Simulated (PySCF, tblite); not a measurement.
Isomers of C2H7N2Si2 (doublet state), one GFN2-xTB conformer each. Single-point energies are computed at B3LYP/pcH-1 (PySCF, gas phase, no added dispersion term), electronic only. GFN2-xTB treats the open shell by occupation alone, and not every SCF solution was tested for stability.

```tsv
SMILES	GFN2-xTB relative energy (kcal/mol)
C#C[SiH]N[SiH2]N	0.0
C#C[SiH2]N[SiH]N	4.0
C#C[SiH2]N[SiH2][NH]	16.3
```

Conformers: `[CH:1]#[C:2][SiH:3][NH:4][SiH2:5][NH2:6]` (doublet state) with C2–Si3–N4–Si5 -162°, Si3–N4–Si5–N6 -160°, N4–Si5–N6–H 52° and -173°; `[CH:1]#[C:2][SiH2:3][NH:4][SiH:5][NH2:6]` (doublet state) with C2–Si3–N4–Si5 163°, Si3–N4–Si5–N6 162°, N4–Si5–N6–H -51° and 172°; `[CH:1]#[C:2][SiH2:3][NH:4][SiH2:5][NH:6]` (doublet state) with C2–Si3–N4–Si5 -177°, Si3–N4–Si5–N6 -103°, N4–Si5–N6–H -132°.

Problem. What does B3LYP/pcH-1 give for the same structures?

Solution. 
| SMILES | B3LYP/pcH-1 E (Eh) | B3LYP/pcH-1 (kcal/mol) | GFN2-xTB (kcal/mol) | point group |
| --- | --- | --- | --- | --- |
| C#C[SiH]N[SiH2]N | -768.92646 | 0.0 | 0.0 | C1 |
| C#C[SiH2]N[SiH]N | -768.92267 | 2.4 | 4.0 | C1 |
| C#C[SiH2]N[SiH2][NH] | -768.88316 | 27.2 | 16.3 | C1 |

Both levels put the same isomer lowest; measured from each level's own lowest isomer, the values differ by up to 10.9 kcal/mol (C#C[SiH2]N[SiH2][NH]: 16.3 against 27.2). Neighbours under 5.0 kcal/mol apart (C#C[SiH]N[SiH2]N and C#C[SiH2]N[SiH]N) can change places with a better method, another conformer or zero-point energy.

Problem. What happens when harmonic zero-point energies from GFN2-xTB frequencies are added?

Solution. 
| SMILES | ZPE (kcal/mol) | electronic (kcal/mol) | with ZPE (kcal/mol) |
| --- | --- | --- | --- |
| C#C[SiH]N[SiH2]N | 52.4 | 0.0 | 0.0 |
| C#C[SiH2]N[SiH]N | 52.1 | 2.4 | 2.1 |
| C#C[SiH2]N[SiH2][NH] | 49.1 | 27.2 | 23.9 |

The zero-point energies span 3.3 kcal/mol. The order is unchanged.

Wall-clock times with 13 atoms in the input: PySCF (3 runs), 28 to 86 s each. They ran on one thread of various AMD EPYC and Arm Neoverse processors. The times give a sense of scale. The hosts were shared, so the times are rough.
